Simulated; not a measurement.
Task: The neptunium ion Np31+, 62 electrons, occupied as [Kr] 4d10 4f14 5s2. Calculated with a radial shooting solver on a logarithmic mesh with Libxc functionals: non-relativistic Kohn-Sham, TPSS, spin-polarised, spherical densities, point nucleus; meta-GGA in the generalised Kohn-Sham scheme; relativity is left out, which matters for an element this heavy. Some entries of the table are withheld. Estimate them.

| orbital | occ. | eigenvalue (hartree) | r(max) (bohr) |
|---|---|---|---|
| 1s | 2 | -3810.732 | 0.01080 |
| 2s | 2 | -689.1339 | (1) |
| 2p | 6 | (2) | (3) |
| 3s | 2 | (4) | 0.1575 |
| 3p | 6 | -187.4933 | 0.1475 |
| 3d | 10 | -168.2869 | (5) |
| 4s | 2 | (6) | 0.3413 |
| 4p | 6 | -67.99799 | 0.3377 |
| 4d | 10 | -59.04558 | 0.3243 |
| 4f | 14 | -46.69427 | 0.2730 |
| 5s | 2 | -36.40514 | 0.6615 |

Result: 
(1) 2s r(max) (bohr): 0.05836
(2) 2p eigenvalue (hartree): -667.9691
(3) 2p r(max) (bohr): 0.04517
(4) 3s eigenvalue (hartree): -197.8337
(5) 3d r(max) (bohr): 0.1149
(6) 4s eigenvalue (hartree): -72.82122

Run time: the calculation behind this took 0.21 s of wall time on one thread (processor not recorded).
